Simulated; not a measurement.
Db, 105 electrons, occupied as [Rn] 5f14 6d3 7s2.

Calculated with a radial shooting solver on a logarithmic mesh with Libxc functionals: scalar-relativistic Kohn-Sham, SOGGA, spin-polarised, spherical densities, finite nucleus; open shells are filled with parallel spins first (spin-orbit coupling, left out, can overturn this in heavy ions); Fermi nuclear charge, rms radius 5.96 fm (estimated from 0.836 A^(1/3) + 0.57 fm).

Energy parts (Ry):
part                        energy
total                  -78877.0309
kinetic                 99262.3596
electron-nucleus      -205654.0786
Hartree                 28702.1159
exchange-correlation    -1187.4278

Orbitals (lengths in bohr, moments of r in powers of bohr):
[
 {"orbital": "1s down", "occ.": "1", "eigenvalue (Ry)": "-11875.76", "<1/r>": "159.6"},
 {"orbital": "1s up", "occ.": "1", "eigenvalue (Ry)": "-11875.76", "<1/r>": "159.6"},
 {"orbital": "2s up", "occ.": "1", "eigenvalue (Ry)": "-2343.797", "<1/r>": "37.72"},
 {"orbital": "2s down", "occ.": "1", "eigenvalue (Ry)": "-2343.793", "<1/r>": "37.72"},
 {"orbital": "2p up", "occ.": "3", "eigenvalue (Ry)": "-1837.408", "<1/r>": "28.72"},
 {"orbital": "2p down", "occ.": "3", "eigenvalue (Ry)": "-1837.405", "<1/r>": "28.72"},
 {"orbital": "3s up", "occ.": "1", "eigenvalue (Ry)": "-616.0104", "<1/r>": "13.66"},
 {"orbital": "3s down", "occ.": "1", "eigenvalue (Ry)": "-616.0096", "<1/r>": "13.66"},
 {"orbital": "3p up", "occ.": "3", "eigenvalue (Ry)": "-479.4111", "<1/r>": "11.19"},
 {"orbital": "3p down", "occ.": "3", "eigenvalue (Ry)": "-479.4103", "<1/r>": "11.19"},
 {"orbital": "3d up", "occ.": "5", "eigenvalue (Ry)": "-384.6028", "<1/r>": "10.19"},
 {"orbital": "3d down", "occ.": "5", "eigenvalue (Ry)": "-384.6009", "<1/r>": "10.19"},
 {"orbital": "4s up", "occ.": "1", "eigenvalue (Ry)": "-168.8585", "<1/r>": "5.989"},
 {"orbital": "4s down", "occ.": "1", "eigenvalue (Ry)": "-168.8561", "<1/r>": "5.989"},
 {"orbital": "4p up", "occ.": "3", "eigenvalue (Ry)": "-124.5084", "<1/r>": "5.038"},
 {"orbital": "4p down", "occ.": "3", "eigenvalue (Ry)": "-124.5061", "<1/r>": "5.038"},
 {"orbital": "4d up", "occ.": "5", "eigenvalue (Ry)": "-88.38168", "<1/r>": "4.531"},
 {"orbital": "4d down", "occ.": "5", "eigenvalue (Ry)": "-88.37895", "<1/r>": "4.531"},
 {"orbital": "4f up", "occ.": "7", "eigenvalue (Ry)": "-53.04383", "<1/r>": "4.186"},
 {"orbital": "4f down", "occ.": "7", "eigenvalue (Ry)": "-53.04138", "<1/r>": "4.186"},
 {"orbital": "5s up", "occ.": "1", "eigenvalue (Ry)": "-40.45111", "<1/r>": "2.805"},
 {"orbital": "5s down", "occ.": "1", "eigenvalue (Ry)": "-40.44545", "<1/r>": "2.805"},
 {"orbital": "5p up", "occ.": "3", "eigenvalue (Ry)": "-25.98701", "<1/r>": "2.347"},
 {"orbital": "5p down", "occ.": "3", "eigenvalue (Ry)": "-25.98235", "<1/r>": "2.346"},
 {"orbital": "5d up", "occ.": "5", "eigenvalue (Ry)": "-13.29052", "<1/r>": "1.983"},
 {"orbital": "5d down", "occ.": "5", "eigenvalue (Ry)": "-13.28584", "<1/r>": "1.983"},
 {"orbital": "6s up", "occ.": "1", "eigenvalue (Ry)": "-6.15564", "<1/r>": "1.205"},
 {"orbital": "6s down", "occ.": "1", "eigenvalue (Ry)": "-6.11888", "<1/r>": "1.210"},
 {"orbital": "6p up", "occ.": "3", "eigenvalue (Ry)": "-2.72948", "<1/r>": "0.9145"},
 {"orbital": "6p down", "occ.": "3", "eigenvalue (Ry)": "-2.65133", "<1/r>": "0.9232"},
 {"orbital": "5f up", "occ.": "7", "eigenvalue (Ry)": "-1.71051", "<1/r>": "1.461"},
 {"orbital": "5f down", "occ.": "7", "eigenvalue (Ry)": "-1.69067", "<1/r>": "1.468"},
 {"orbital": "7s up", "occ.": "1", "eigenvalue (Ry)": "-0.50219", "<1/r>": "0.4082"},
 {"orbital": "7s down", "occ.": "1", "eigenvalue (Ry)": "-0.39385", "<1/r>": "0.3925"},
 {"orbital": "6d up", "occ.": "3", "eigenvalue (Ry)": "-0.25129", "<1/r>": "0.5187"},
 {"orbital": "6d down", "occ.": "0", "eigenvalue (Ry)": "-0.13649", "<1/r>": "0.5029"}
]

The highest occupied level is 6d up at -3.419 eV. The spin density at the nucleus is 1.17 e/bohr^3 (1s 0.00, 2s -2.45, 3s 0.96, 4s 1.12, 5s 0.92, 6s -60.28, 7s 60.90). Summed over all electrons, <r^2> = 86.49 bohr^2, which gives a Langevin (diamagnetic) susceptibility term of -68.5 x 10^-6 cm^3/mol. For comparison, the ionisation energy in NIST's Atomic Spectra Database is 6.8 eV (theoretical). In exact Kohn-Sham theory the highest level is minus the ionisation energy, but local and semilocal functionals leave it too shallow, through self-interaction and a potential that decays too fast; potentials with the right tail come closer. Spin moment in Bohr magnetons: 3. The electron density at the nucleus is 2.133e+07 e/bohr^3 (large components only). The density falls to 0.001 e/bohr^3 at r = 4.87 bohr.

The calculation behind this took 0.43 s on one thread (processor not recorded).
